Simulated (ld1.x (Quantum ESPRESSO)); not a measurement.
Configuration tests for U (Z = 92) (TM)

- Element: U
- Generator: ld1.x (Quantum ESPRESSO) 7.5
- Type: norm-conserving Troullier–Martins (Kleinman–Bylander form)
- Functional: PBE
- Relativity: scalar-relativistic
- Frozen core: [Xe] 4f14 5d10
- Valence charge: 14
- Reference configuration: 5f3 6s2 6p6 6d1 7s0 7p0 (charge +2)
- Partial waves: 6s (bound): rc 2.15 bohr; 6p (bound): rc 2.30 bohr; 6d (bound): rc 3.65 bohr; 5f (bound): rc 1.40 bohr
- Local potential: all-electron potential smoothed inside 2.00 bohr (lloc = -1)
- Core correction: a·sin(br)/r model core inside 0.65 bohr

Energies are relative to the spin-unpolarised reference configuration 5f3 6s2 6p6 6d1 7s0 7p0; without spin polarisation the order of configurations can differ from experiment.

**Question.** Give the all-electron excitation energy and the error of the potential for: 5f3 6s2 6p6 6d1 7s2 7p0; 5f3 6s2 6p6 6d1 7s1 7p0; 5f3 6s2 6p6 6d0 7s0 7p0; 5f4 6s2 6p6 6d0 7s1 7p0; 5f2 6s2 6p6 6d1 7s2 7p0; 5f2 6s2 6p6 6d2 7s2 7p0; 5f3 6s2 6p6 6d1 7s1.5 7p0.

**Answer.**

| valence configuration | charge | ΔE all-electron (eV) | error AE − PS (meV) |
| --- | --- | --- | --- |
| 5f3 6s2 6p6 6d1 7s2 7p0 | 0 | -18.754 | +1127 |
| 5f3 6s2 6p6 6d1 7s1 7p0 | +1 | -12.048 | +782 |
| 5f3 6s2 6p6 6d0 7s0 7p0 | +3 | 18.146 | -15 |
| 5f4 6s2 6p6 6d0 7s1 7p0 | +1 | -12.655 | +408 |
| 5f2 6s2 6p6 6d1 7s2 7p0 | +1 | -10.257 | +2561 |
| 5f2 6s2 6p6 6d2 7s2 7p0 | 0 | -16.599 | +1886 |
| 5f3 6s2 6p6 6d1 7s1.5 7p0 | +0.5 | -16.033 | +990 |

These tests converged, but a pseudo level misses the all-electron one widely, so the file describes the atom poorly there or has found another state: 5f2 6s2 6p6 6d2 7s2 7p0: 5f by 1.4 eV.

Run time: the calculation behind this took 2.1 s of wall time on one thread (processor not recorded).
